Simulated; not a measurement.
A set of 12 reactions (ligand exchange), with CCSD(T)/CBS values in kJ/mol:

```tsv
reaction	ΔE
`[NH2][Mg][N]([SiH3])[SiH3]` + `O[SiH3]` → `[SiH3][O][Mg][N]([SiH3])[SiH3]` + NH₃	-103.8
`F[SiH2][SnH]1[CH2][S]1` + `SS` → `F[SiH2]SS` + `[CH2]1[S][SnH2]1`	-32.3
`C#C[SiH2]O` + `BO` → `BO[SiH2]C#C` + H₂O	3.4
`C[O][Zr]([CH3])([NH2])[OH]` + H–F → `C[O][Zr]([NH2])([OH])[F]` + CH₄	-221.3
`Cl[SiH2][SbH2]` + `C=N` → `C=N[SiH2][SbH2]` + HCl	53.7
`OB(Cl)O[SiH3]` + `N[Si](N)(O)O` → `N[Si](N)(O)O[SiH3]` + `OB(O)Cl`	-17.4
`C=NB[SiH3]` + H–F → `C=NBF` + SiH₄	-117.1
`C=C[SiH](O)[SiH2]O` + H–F → `O[SiH2][SiH](O)F` + `C=C`	-146.3
`[SiH3]BOCS` + `OCF` → `FCOB[SiH3]` + `OCS`	22.9
`B[SiH](F)[SeH]` + `[NH2][Al]([F])[SH]` → `B[NH][Al]([F])[SH]` + `F[SiH2][SeH]`	-132.0
`F[CH](F)[InH2]` + `C[SeH]` → `C[Se][InH2]` + `FCF`	-170.1
`[OH][Zr]([OH])([SH])[Cl]` + CH₃OH → `C[O][Zr]([OH])([OH])[SH]` + HCl	27.8
```

Program: an electronic-structure code. Geometries: PBE0-D4/def2-TZVP. ΔE: electronic, gas phase. CCSD(T)/CBS adds triple-zeta CCSD(T) − MP2 to the extrapolated MP2 energy (def2 sets, frozen cores). This one scheme is used for every species. Functionals use def2-TZVPP. B3LYP here is the variant with VWN-RPA as its local correlation; programs differ in this. Elements past krypton have def2 core potentials. For In, Mg, Sb, Se, Sn, Zr outer-core shells are correlated without core-valence functions, which leaves a few kJ/mol of doubt a bond. Scalar relativity is left out up to krypton. One conformer a species, not always the lowest. Close contacts that the SMILES don't draw, and that count in the energies: Se···B 2.25 Å in `B[SiH](F)[SeH]`; H···Al 2.02 Å in `B[NH][Al]([F])[SH]`.

Q: Give the mean, mean absolute and largest difference (level minus CCSD(T)/CBS, kJ/mol) for: PBE-D4, B3LYP-D4, ωB97X-V, B2PLYP, PBE, r2SCAN, PBE0, B3LYP, MP2/def2-TZVPP, CCSD/def2-TZVPP, CCSD(T)/def2-TZVPP, HF/def2-QZVPP, HF/CBS(def2), CCSD/CBS(def2). (An estimate is asked.)

A: The calculation gave: 
```csv
level,mean,mean absolute,largest
PBE-D4,6.8,8.5,27.8
B3LYP-D4,-0.3,5.1,-14.3
ωB97X-V,-1.0,5.6,-17.2
B2PLYP,-1.7,5.3,-16.4
PBE,6.6,8.4,26.6
r2SCAN,0.6,5.7,-18.1
PBE0,3.8,5.4,15.6
B3LYP,-0.7,7.8,-20.7
MP2/def2-TZVPP,-0.6,3.3,-6.5
CCSD/def2-TZVPP,-1.4,3.5,-10.6
CCSD(T)/def2-TZVPP,-0.1,2.8,5.2
HF/def2-QZVPP,-11.9,14.5,-46.4
HF/CBS(def2),-12.0,14.6,-46.4
CCSD/CBS(def2),-1.4,1.9,-5.7
```

The largest T1 diagnostic in the set is 0.017, for `C=NB[SiH3]` (customary mark 0.02).

CCSD(T)/CBS is a level of theory with its own doubt, and the functionals carry their triple-zeta basis error, so these figures describe this set and don't rank the functionals.

Wall times of runs on species here (2 to 15 atoms): PBE0-D4/def2-TZVPP single point (45 runs), 0.15 to 23 s each on 2 to 4 threads, plus one NVIDIA H100 GPU for 5 of the runs; wB97X-V/def2-TZVPP single point (45 runs), 0.4 to 42 s each on 2 to 4 threads, plus one NVIDIA H100 GPU for 5 of the runs; MP2/def2-QZVPP single point (33 runs), 3.3 to 56 s each on 2 to 4 threads, plus one NVIDIA H100 GPU for 8 of the runs; PBE0-D4/def2-TZVP vibrational analysis (38 runs), 0.8 s to 7.5 min each on 2 to 4 threads, plus one NVIDIA H100 GPU for 4 of the runs. They ran on various AMD EPYC, Arm Neoverse and Intel Xeon processors (where recorded). Some hosts and some GPUs were shared, and the program was a development build.
